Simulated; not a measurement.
Species: the rutherfordium ion Rf1.2+. Configuration: [Rn] 5f14 6d0.8 7s2 (fractional occupations, a model configuration).

All-electron calculation, scalar-relativistic Kohn-Sham, BLYP, spin-unpolarised, spherical densities, point nucleus. Program: a radial shooting solver on a logarithmic mesh with Libxc functionals.

Energy parts (hartree):
part                        energy
total                  -38526.0323
kinetic                 48614.8111
electron-nucleus      -100542.3873
Hartree                 13996.1468
exchange-correlation     -594.6029

Orbitals (lengths in bohr, moments of r in powers of bohr; <r^-3> diverges for s and p1/2):
| orbital | occ. | eigenvalue (hartree) | <r^4> | <r^2> | <1/r> | <r^-3> |
|---|---|---|---|---|---|---|
| 1s | 2 | -5818.859 | 9.730e-08 | 0.0001797 | 158.3 | - |
| 2s | 2 | -1143.754 | 0.00001247 | 0.002643 | 37.30 | - |
| 2p | 6 | -897.4674 | 0.00001338 | 0.002577 | 28.35 | 81850 |
| 3s | 2 | -299.8951 | 0.0004404 | 0.01705 | 13.49 | - |
| 3p | 6 | -233.4653 | 0.0005949 | 0.01949 | 11.05 | 20870 |
| 3d | 10 | -187.3880 | 0.0004698 | 0.01645 | 10.07 | 2028 |
| 4s | 2 | -81.99375 | 0.008411 | 0.07683 | 5.905 | - |
| 4p | 6 | -60.46495 | 0.01275 | 0.09388 | 4.963 | 5846 |
| 4d | 10 | -42.90461 | 0.01557 | 0.1013 | 4.466 | 529.7 |
| 4f | 14 | -25.61028 | 0.01513 | 0.09408 | 4.123 | 123.3 |
| 5s | 2 | -19.71225 | 0.1312 | 0.3070 | 2.756 | - |
| 5p | 6 | -12.73101 | 0.2310 | 0.4037 | 2.303 | 1563 |
| 5d | 10 | -6.59500 | 0.4316 | 0.5375 | 1.943 | 120.5 |
| 5f | 14 | -1.01125 | 2.270 | 1.064 | 1.407 | 16.36 |
| 6s | 2 | -3.22754 | 2.995 | 1.445 | 1.177 | - |
| 6p | 6 | -1.59524 | 8.515 | 2.377 | 0.8916 | 242.5 |
| 6d | 0.8 | -0.40216 | 82.54 | 6.787 | 0.5301 | 7.499 |
| 7s | 2 | -0.51278 | 147.5 | 9.958 | 0.4205 | - |

The highest occupied level is 6d at -10.943 eV. Summed over all electrons, <r^2> = 69.19 bohr^2, which gives a Langevin (diamagnetic) susceptibility term of -54.8 x 10^-6 cm^3/mol.

The calculation behind this took 0.28 s of wall time on one thread (processor not recorded).
